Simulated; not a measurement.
Program: an electronic-structure code. Geometries: PBE0-D4/def2-TZVP. ΔE: electronic, gas phase. CCSD(T)/CBS adds triple-zeta CCSD(T) − MP2 to the extrapolated MP2 energy (def2 sets, frozen cores). This one scheme is used for every species. Functionals use def2-TZVPP. For Br outer-core shells are correlated without core-valence functions, which leaves a few kJ/mol of doubt a bond. Scalar relativity is left out up to krypton.

`C=C=[CH][ZnH]` + HBr → `[ZnH][Br]` + `C=C=C`  (ligand exchange at a Zn–C bond)

Q: Is it downhill or uphill in electronic energy at CCSD(T)/CBS, and by how much? (An estimate is asked.)

A: Computed: Downhill: ΔE = -150.2 kJ/mol.

Q: What do these levels give: r2SCANh-D4, B2PLYP, BLYP, BHLYP, CAM-B3LYP, MP2/def2-SVP? (An estimate is asked.)

A: Computed: r2SCANh-D4 -147.5, B2PLYP -145.6, BLYP -141.8, BHLYP -160.7, CAM-B3LYP -149.4, MP2/def2-SVP -140.6 kJ/mol.

Largest T1 diagnostic among the species: 0.015.

From r2SCAN to r2SCAN0 (25 % exact exchange), in def2-TZVPP and without D4, ΔE moves by −7.3 kJ/mol. The D4 term adds +3.6 kJ/mol with B3LYP and +2.0 kJ/mol with PBE0; it sums over pairs of atoms, weighted by their polarisabilities, and B3LYP, whose exchange is more repulsive, gets the larger term.

B3LYP here is the variant with VWN-RPA as its local correlation; programs differ in this.

Wall times of runs on species here (2 to 8 atoms): CCSD(T)/def2-SVP single point (2 runs), 0.45 to 0.5 s each; PBE0-D4/def2-TZVP vibrational analysis (3 runs), 3.5 s to 2.4 min each. They ran on 2 to 4 threads of various AMD EPYC and Arm Neoverse processors. The hosts were shared with other jobs. The program was a development build.
